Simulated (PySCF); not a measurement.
**Distorted geometries of ThO2(N2)4**

ThO2(N2)4 (singlet). PySCF 2.14.0, RKS r2SCAN, Th Stuttgart RSC 1997 with ECP60, O def2-SVP, N def2-SVP; non-relativistic Hamiltonian with scalar-relativistic core potentials where named; density fitting; no spin-orbit coupling. Relaxed geometry:

```xyz
11

Th    0.0000    0.0000    0.0000
O     0.0000    0.0000    1.9193
O     0.0000    0.0000   -1.9193
N     2.8314    0.0000    0.0000
N     3.9358    0.0000    0.0000
N     0.0000    2.8314    0.0000
N     0.0000    3.9358    0.0000
N    -2.8314    0.0000    0.0000
N    -3.9358    0.0000    0.0000
N     0.0000   -2.8314    0.0000
N     0.0000   -3.9358    0.0000
```

Problem. Order these distorted geometries by energy above the relaxed one, lowest first.
A.
```xyz
11

Th   -0.0966   -0.1398    0.0513
O     0.1947    0.0477    1.9271
O     0.0655    0.1178   -1.9070
N     2.7976    0.0480   -0.0902
N     3.7986    0.0561   -0.1857
N     0.1209    2.9942   -0.0667
N     0.1509    3.8768    0.1806
N    -2.9118   -0.0976    0.2530
N    -4.0833    0.1009   -0.0488
N    -0.1427   -3.0620   -0.0589
N     0.1063   -3.9421   -0.0547
```
B.
```xyz
11

Th    0.0726    0.0061    0.0183
O    -0.0038   -0.0491    1.8972
O    -0.0269    0.0185   -1.8624
N     2.8048    0.0413   -0.0030
N     3.9488   -0.0191    0.0027
N     0.0121    2.8014    0.0211
N     0.0496    3.9669   -0.0554
N    -2.8479    0.0654   -0.0206
N    -3.9492   -0.0195   -0.0038
N    -0.0353   -2.8784   -0.0158
N    -0.0249   -3.9334    0.0217
```
C.
```xyz
11

Th    0.0153    0.0163    0.0595
O    -0.0887    0.1768    1.6450
O    -0.0275   -0.0986   -1.9106
N     2.8019   -0.0276    0.0846
N     3.9639    0.0034    0.0313
N     0.0278    2.8777    0.0133
N     0.0280    4.0103    0.0187
N    -2.7038    0.0411   -0.0397
N    -4.0169   -0.1666   -0.0134
N    -0.0721   -2.8310    0.0601
N     0.0722   -4.0017    0.0512
```

Solution. B (0.62 eV), C (5.46 eV), A (10.59 eV).

Problem. Which forces (eV/Å) act in the one that lies 5.46 eV up?

Solution. 
```
Th    0.83  -2.22 -21.37
O    -1.21   1.99  20.17
O     0.18   0.14   1.46
N     7.11   0.19  -0.46
N    -7.02  -0.19   0.37
N     0.02   4.04  -0.12
N    -0.01  -3.99   0.01
N   -14.61  -2.36   0.23
N    14.68   2.34  -0.27
N     1.12  -8.60  -0.07
N    -1.10   8.65   0.04
```
Forces carry noise of the integration grid, about 0.01 to 0.03 eV/Å.

No frequency check is given that shows the relaxed geometry to be a minimum. The gap of the closed shell is small, and it wasn't tested for a lower spin-broken solution at this geometry.

Run times: 4 timed runs behind this (inputs of 11 atoms) took 30 s to 2.4 min of wall time each, on 4 threads of Arm Neoverse V2. The hosts were shared, so the times are rough.
